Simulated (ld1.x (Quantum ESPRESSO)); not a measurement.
**Logarithmic derivatives: chromium (Cr), TM**

```
Element                 : Cr (Z = 24)
Generator               : ld1.x (Quantum ESPRESSO) 7.5
Type                    : norm-conserving Troullier–Martins (Kleinman–Bylander form)
Functional              : LDA (PZ)
Relativity              : scalar-relativistic
Frozen core             : [Ar]
Valence charge          : 6
Reference configuration : 3d5 4s0.75 4p0.25
Partial waves           : 4s (bound): rc 2.15 bohr; 4p (bound): rc 2.80 bohr; 3d (bound): rc 1.95 bohr
Local potential         : the d channel
Core correction         : a·sin(br)/r model core, default radius (core density twice the valence density)
```

The phase is arctan(r·u′/u) with u = r·R(r), unwrapped; energies in Ry, scanned from -2 to 5 Ry. A pole is an energy at which the radial function vanishes at the test radius. The pseudo phase is shifted by a multiple of π to meet the all-electron one at the reference energy, and phase errors are pseudo minus all-electron; the curves can meet again beyond the range given. Levels narrower than the energy grid can be missing from the lists of poles.

| channel | radius (bohr) | reference energy (Ry) | poles, all-electron | poles, pseudo | unbroken range about the reference energy with phases within 0.05 rad | phase error 1 Ry above the reference energy (rad) |
| --- | --- | --- | --- | --- | --- | --- |
| s | 3.05 | -0.33 | 0.94 | 0.88, 4.28 | below 1.7 | -0.009 |
| p | 3.05 | -0.10 | 1.71 | 1.67 | below 3.0 | -0.004 |
| d | 3.05 | -0.26 | -0.14, 3.10 | -0.13, 3.58 | below 0.7 | +0.056 |

Note: ghost states, extra bound levels that the all-electron valence spectrum of the same l lacks: s at -110.3 eV, p at -33.4 eV. A true bound ghost makes a file unfit for plane-wave use.

Phases in the p channel:

| E (Ry) | all-electron | pseudo |
| --- | --- | --- |
| -2.00 | 1.319 | 1.322 |
| -1.76 | 1.299 | 1.300 |
| -1.52 | 1.274 | 1.275 |
| -1.28 | 1.242 | 1.242 |
| -1.04 | 1.197 | 1.197 |
| -0.80 | 1.133 | 1.133 |
| -0.56 | 1.032 | 1.032 |
| -0.32 | 0.852 | 0.852 |
| -0.08 | 0.480 | 0.480 |
| 0.16 | -0.231 | -0.232 |
| 0.40 | -0.874 | -0.876 |
| 0.64 | -1.188 | -1.192 |
| 0.88 | -1.347 | -1.351 |
| 1.12 | -1.441 | -1.446 |
| 1.36 | -1.505 | -1.510 |
| 1.60 | -1.552 | -1.559 |
| 1.84 | -1.591 | -1.600 |
| 2.08 | -1.625 | -1.637 |
| 2.32 | -1.658 | -1.674 |
| 2.56 | -1.691 | -1.713 |
| 2.80 | -1.728 | -1.761 |
| 3.04 | -1.772 | -1.823 |
| 3.28 | -1.829 | -1.916 |
| 3.52 | -1.911 | -2.082 |
| 3.76 | -2.045 | -2.445 |
| 4.00 | -2.303 | -3.255 |
| 4.24 | -2.865 | -3.978 |
| 4.48 | -3.655 | -4.284 |
| 4.72 | -4.110 | -4.427 |
| 4.96 | -4.321 | -4.509 |

The calculation behind this took 2.6 s of wall time on one thread (processor not recorded).
